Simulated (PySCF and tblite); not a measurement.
Results of a calculation; reference values are marked as such.
3 regioisomers of C₆H₅BrO₃:

```csv
isomer,SMILES
A,[CH3:1][O:2][c:3]1[o:4][cH:5][cH:6][c:7](=[O:8])[c:9]1[Br:10]
B,[CH3:1][O:2][c:3]1[cH:4][c:5](=[O:6])[c:7]([Br:8])[cH:9][o:10]1
C,[CH3:1][O:2][c:3]1[cH:4][c:5](=[O:6])[cH:7][c:8]([Br:9])[o:10]1
```

Each isomer is a Boltzmann average at 298.15 K over at most 6 conformers: GFN2-xTB geometries, energies B3LYP/def2-SVP (D3(BJ) added where defined), GFN2-xTB thermal terms. Programs: PySCF with density fitting and tblite.

Q: Rank the isomers by free energy at 298.15 K.

A: 
| isomer | ΔG (kcal/mol) | ΔE, lowest conformer | conformers | largest weight % | rms dipole (D) |
| --- | --- | --- | --- | --- | --- |
| B | 0.0 | 0.0 | 2 | 90 | 4.79 |
| C | 0.6 | 0.8 | 2 | 85 | 3.93 |
| A | 2.6 | 2.8 | 1 | 100 | 6.48 |

The search found a single conformer for at least one isomer; other rotamers may be missing.

Run time: the calculation behind this (15 atoms in its input) took 10 min of wall time on one thread of AMD EPYC, with a peak memory of 0.94 GiB. The host was shared with other jobs, which can slow a run.
